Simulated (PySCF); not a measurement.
## A computed series [M(NC)3]−

Computed with PySCF 2.14.0, PBE0, def2-SVP on the ligands, density fitting, scalar-relativistic core potentials, no spin-orbit coupling, vacuum. Each member is relaxed from one template within its symmetry. Distances are means of the shortest metal–ligand contacts, charges and spins Mulliken's; removal energies are rigid, with the ligand's formal charge and no counterpoise, so too large; for an anion taken off a cation in vacuum most of it is the attraction of opposite charges, and multiply charged cations can part far more cheaply with an electron moved from ligand to metal. lcecp potentials hold a fixed number of 4f electrons in the core, out of states, spins and gaps. Ligands: NC cyanide bound by N.

```tsv
metal	basis on the metal	point group	M–NC (Å)	charge on M (e)	removal of one NC (eV)	strongest infrared band, degenerate modes summed (cm⁻¹)	unstable modes (below −25 cm⁻¹)
La	lcecp-0-SVP with ECP47	D3h	2.570	0.94	3.54	2176	0
Eu	lcecp-0-SVP with ECP53	D3h	2.465	0.88	3.72	2179	0
Dy	lcecp-0-SVP with ECP56	D3h	2.426	0.86	3.80	2181	0
Yb	lcecp-0-SVP with ECP60	D3h	2.386	0.85	3.90	2184	0
Ra	CRENBL with ECP78	D3h	2.688	1.05	3.43	2184	0
```

Problem. What does the calculation give for Nd, lcecp-0-SVP with ECP50?

Solution. point group: D3h, M–NC (Å): 2.512, charge on M (e): 0.91, removal of one NC (eV): 3.63, strongest infrared band, degenerate modes summed (cm⁻¹): 2178, unstable modes (below −25 cm⁻¹): 0.
```xyz
7

Nd    0.0000    0.0000    0.0000
N     2.5122    0.0000    0.0000
C     3.6922    0.0000    0.0000
N    -1.2561    2.1756    0.0000
C    -1.8461    3.1975    0.0000
N    -1.2561   -2.1756    0.0000
C    -1.8461   -3.1976    0.0000
```

From La to Yb the M–NC distance shrinks by 0.18 Å, the lanthanide contraction, and the energy to remove one NC rises by 0.35 eV.

One start shape was tried for each, so a minimum needn't be the lowest isomer. Oxidation states forced by the potential, rare, strongly oxidising or of another configuration in reality: [La(NC)3]−, [Nd(NC)3]−, [Dy(NC)3]−.

Time and hardware: 24 timed runs behind this (inputs of 7 atoms) took 0.9 to 63 s of wall time each (median 20 s), on 2 threads of various Arm Neoverse and Intel Xeon processors. The hosts were shared with other jobs.
